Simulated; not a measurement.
Reactions of Cl3H3SSi2 (`Cl[SiH2]S[SiH](Cl)Cl`).

Computed with an electronic-structure code on PBE0-D4/def2-TZVP structures; ΔE is electronic, products minus reactants. CCSD(T)/CBS is the MP2 limit (def2-TZVPP, def2-QZVPP) plus CCSD(T) − MP2 in def2-TZVPP, frozen cores. This one scheme is used for every species. Functionals use def2-TZVPP. Open shells (•) are unrestricted, without spin–orbit coupling. Elements past krypton have def2 core potentials. For Ge, Sn outer-core shells are correlated without core-valence functions, which leaves a few kJ/mol of doubt a bond. Scalar relativity is left out up to krypton. One conformer a species, not always the lowest.

| reaction | ωB97X-V (kcal/mol) |
| --- | --- |
| `Cl[SiH2]S[SiH](Cl)Cl` + `[SnH4]` → `Cl[SiH2][SnH3]` + `S[SiH](Cl)Cl` | 10.3 |
| `Cl[SiH2]S[SiH](Cl)Cl` + `[CH3]`• → `Cl[SiH]S[SiH](Cl)Cl`• + CH₄ | -17.4 |
| `Cl[SiH2]S[SiH](Cl)Cl` + `N[SiH](O)O` → `O[SiH](O)N[SiH](Cl)Cl` + `S[SiH2]Cl` | -3.7 |
| `Cl[SiH2]S[SiH](Cl)Cl` + `[OH][GeH3]` → `Cl[SiH](Cl)[O][GeH3]` + `S[SiH2]Cl` | -17.2 |
| `Cl[SiH2]S[SiH](Cl)Cl` + CH₃SH → `CS[SiH](Cl)Cl` + `S[SiH2]Cl` | -0.7 |
| `Cl[SiH2]S[SiH](Cl)Cl` + CH₃OH → `CO[SiH2]Cl` + `S[SiH](Cl)Cl` | -10.3 |
| `Cl[SiH2]S[SiH](Cl)Cl` + `N[SiH2]F` → `F[SiH2]N[SiH2]Cl` + `S[SiH](Cl)Cl` | -0.5 |
| `Cl[SiH2]S[SiH](Cl)Cl` + `CCN` → `CCN[SiH2]Cl` + `S[SiH](Cl)Cl` | -1.3 |
| `Cl[SiH2]S[SiH](Cl)Cl` + `CCCC` → `CC[SiH](Cl)Cl` + `CCS[SiH2]Cl` | 14.7 |
| `Cl[SiH2]S[SiH](Cl)Cl` + `[SiH3]`• → `Cl[SiH]S[SiH](Cl)Cl`• + SiH₄ | -1.9 |

(1) Give the CCSD(T)/CBS values in the same order. (Estimate.)

Largest T1 diagnostic: 0.015, for `[SiH3]`•.

Answers

(1) The program gave: 9.4, -17.1, -3.1, -16.8, -0.6, -9.7, -0.3, -0.9, 15.3, -1.4 kcal/mol.

Wall-clock times of runs on species here (4 to 14 atoms): PBE0-D4/def2-TZVPP single point (25 runs), 0.25 to 13 s each on 2 to 4 threads, plus one NVIDIA H100 GPU for 3 of the runs; PBE0-D4/def2-TZVP vibrational analysis (20 runs), 1.7 s to 8.4 min each on 2 to 4 threads. They ran on various AMD EPYC, Arm Neoverse and Intel Xeon processors (where recorded). Some hosts and some GPUs were shared, and the program was a development build.
